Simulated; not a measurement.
`C[O][Ga]([OH])[SH]` + CH₄ → `C[O][Ga]([CH3])[SH]` + H₂O  (formal exchange of groups at a Ga–O bond)

Program: an electronic-structure code. Geometries: PBE0-D4/def2-TZVP. ΔE: electronic, gas phase. CCSD(T)/CBS is the MP2 limit (def2-TZVPP, def2-QZVPP) plus CCSD(T) − MP2 in def2-TZVPP, frozen cores. This one scheme is used for every species. Functionals use def2-TZVPP. For Ga outer-core shells are correlated without core-valence functions, which leaves a few kJ/mol of doubt a bond. Scalar relativity is left out up to krypton. One conformer a species, not always the lowest.

| level | ΔE (kJ/mol) | difference from CCSD(T)/CBS |
| --- | --- | --- |
| PBE-D4 | 59.2 | 0.1 |
| PBE0-D4 | 58.6 | -0.5 |
| ωB97X-V | 66.6 | 7.5 |
| B2PLYP | 70.1 | 11.0 |
| PBE | 61.1 | 2.0 |
| r2SCAN | 67.9 | 8.8 |
| CCSD/def2-TZVPP | 66.1 | 7.0 |
| HF/def2-QZVPP | 79.1 | 20.0 |
| HF/CBS(def2) | 79.2 | 20.1 |
| CCSD/CBS(def2) | 59.8 | 0.7 |
| CCSD(T)/CBS | 59.1 | 0 |

Largest T1 diagnostic among the species: 0.014.

In def2-TZVPP, CCSD(T) changes the Hartree–Fock value by −13.3 kJ/mol (the triples alone add −0.7 kJ/mol) and MP2 changes it by −12.7 kJ/mol.

CCSD(T)/CBS has its own doubt, a few kJ/mol and more with outer-core shells, so smaller differences from it don't rank the levels.

Wall times of runs on species here (3 to 12 atoms): PBE0-D4/def2-TZVP vibrational analysis (3 runs), 0.8 s to 3.4 min each on 2 threads, plus one NVIDIA H100 GPU for one of the runs; MP2/def2-QZVPP single point, 8 s on one NVIDIA H100 GPU, with 2 threads. The processor was AMD EPYC 7R13 (where recorded). Some hosts and some GPUs were shared, and the program was a development build.
